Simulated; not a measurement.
Cost and result for the atomization energy of `BC(=C)O[SiH2]F` (12 atoms, 11 bonds).

```xyz
12

B     0.984   -0.103    1.181
C     0.301    0.706    0.068
C     0.599    2.004   -0.099
O    -0.619    0.142   -0.774
Si   -1.142   -1.412   -0.764
F    -2.193   -1.486   -1.953
H     0.727   -1.263    1.342
H     1.779    0.433    1.888
H     0.135    2.606   -0.874
H     1.323    2.468    0.556
H    -0.044   -2.356   -1.065
H    -1.850   -1.739    0.493
```

The species carries charge 0 and has multiplicity 1. The structure was optimised at the PBE0-D4/def2-TZVP level. It is one conformer, not always the lowest. Program: an electronic-structure code. All runs use 4 threads of an Arm Neoverse V2 on a shared host. Times are those of one run each, without the atoms' runs, and a repeat can differ threefold. Electronic energies, without spin–orbit coupling; frozen cores. CCSD(T)/CBS adds CCSD(T) − MP2 in def2-TZVPP to the MP2 limit, and its time is that of the two runs behind it. T1 = 0.012; the RHF reference is unstable towards UHF. B3LYP takes the VWN-RPA correlation (the form of Gaussian; ORCA's B3LYP/G).

CCSD(T)/CBS is a level of theory with its own doubt, some kJ/mol a heavy atom from the limit and from the frozen cores, so smaller differences don't rank the functionals.

```
                             level  functions  wall time  atomization (kcal/mol)  difference from CCSD(T)/CBS  per bond
   PBE-D4/def2-TZVPP (with forces)        281      2.5 s                  1153.7                         19.6       1.8
                PBE0-D4/def2-TZVPP        281      2.9 s                  1133.1                         -1.0      -0.1
r2SCAN-D4/def2-TZVPP (with forces)        281      4.3 s                  1139.6                          5.5       0.5
 B3LYP-D4/def2-TZVPP (with forces)        281      4.5 s                  1135.5                          1.4       0.1
                 B2PLYP/def2-TZVPP        281      6.5 s                  1125.4                         -8.7      -0.8
                ωB97X-V/def2-TZVPP        281      7.5 s                  1136.3                          2.2       0.2
  ωB97M-V/def2-TZVPP (with forces)        281       11 s                  1138.1                          4.0       0.4
                    MP2/def2-QZVPP        535       26 s                  1147.9                         13.8       1.3
                CCSD(T)/def2-TZVPP        281    3.8 min                  1105.2                        -28.9      -2.6
                 CCSD(T)/CBS(def2)          –    4.2 min                  1134.1                          0.0       0.0
```

From PBE to PBE0 (25 % exact exchange), in def2-TZVPP and without D4, the atomization energy moves by −19.7 kcal/mol: exact exchange takes away binding that semilocal exchange gives to molecules. In def2-TZVPP, CCSD(T) changes the Hartree–Fock value by +255.3 kcal/mol (the triples alone add +16.5 kcal/mol) and MP2 changes it by +280.6 kcal/mol; breaking electron pairs costs correlation energy, which Hartree–Fock lacks. The D4 term adds +9.6 kcal/mol with B3LYP and +5.1 kcal/mol with PBE0; it sums over pairs of atoms, weighted by their polarisabilities, and B3LYP, whose exchange is more repulsive, gets the larger term.
